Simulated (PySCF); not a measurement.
All of these have the formula C3H11FSi2. Computed with TDDFT B3LYP/def2-SVPD, vertical, gas phase, core orbitals frozen in the response in PySCF 2.14.0, density-fitted response routines. Geometries: GFN2-xTB; one conformer of each isolated species. Triplets are in the Tamm–Dancoff approximation. 'Strongest' means the level of largest summed f among the lowest 8 singlets; it needn't be the same kind of state in each.

Question: Rank by computed HOMO energy, lowest first.
A. `[SiH3][SiH2][C@H](CF)C`
B. `C[C@H](F)C([SiH3])[SiH3]`
C. `CC[SiH2][C@@H](F)[SiH3]`
D. `C[SiH2][C@H](F)C[SiH3]`

Answer: B (-8.38 eV), A (-8.00 eV), C (-7.88 eV), D (-7.62 eV).

| SMILES | HOMO (eV) | strongest (eV) | f (strongest) | gap (eV) | first f ≥ 0.01 (nm) | α (au) | S1 mainly |
| --- | --- | --- | --- | --- | --- | --- | --- |
| C[C@H](F)C([SiH3])[SiH3] | -8.38 | 8.01 | 0.17 | 8.40 | 165 | 91.7 | H→L (98%) |
| C[C@@H](CF)[SiH2][SiH3] | -8.00 | 7.96 | 0.26 | 7.85 | 177 | 95.5 | H→L (80%) |
| CC[SiH2][C@@H](F)[SiH3] | -7.88 | 7.85 | 0.07 | 7.95 | 179 | 93.0 | H→L (68%) |
| C[SiH2][C@H](F)C[SiH3] | -7.62 | 7.39 | 0.14 | 7.67 | 173 | 93.7 | H→L (97%) |

H and L stand for HOMO and LUMO.

- `C[C@H](F)C([SiH3])[SiH3]`: Löwdin shares by element: HOMO carbon 39% or more, silicon 27% (atoms not listed hold the other 33%); LUMO silicon 36%, hydrogen 7% or more, carbon 7% or more (atoms not listed hold the other 50%).
- `C[C@@H](CF)[SiH2][SiH3]`: Löwdin shares by element: HOMO silicon 44%, carbon 24% or more, hydrogen 6% or more (atoms not listed hold the other 27%); LUMO silicon 48%, hydrogen 19% or more (atoms not listed hold the other 34%).
- `CC[SiH2][C@@H](F)[SiH3]`: Löwdin shares by element: HOMO carbon 32% or more, silicon 26%, fluorine 23% (atoms not listed hold the other 19%); LUMO silicon 34%, carbon 12% or more, hydrogen 7% or more (atoms not listed hold the other 47%).
- `C[SiH2][C@H](F)C[SiH3]`: Löwdin shares by element: HOMO carbon 40% or more, silicon 16% or more, fluorine 13% (atoms not listed hold the other 31%); LUMO silicon 32%, carbon 19% or more (atoms not listed hold the other 49%).

Run times: 4 timed runs behind this (TDDFT B3LYP/def2-SVPD; inputs of 17 atoms) took 41 to 71 s of wall time each, on one thread of Arm Neoverse V1 or Intel Xeon at 2.7 GHz (where recorded). Some hosts were shared with other jobs, which can slow a run.
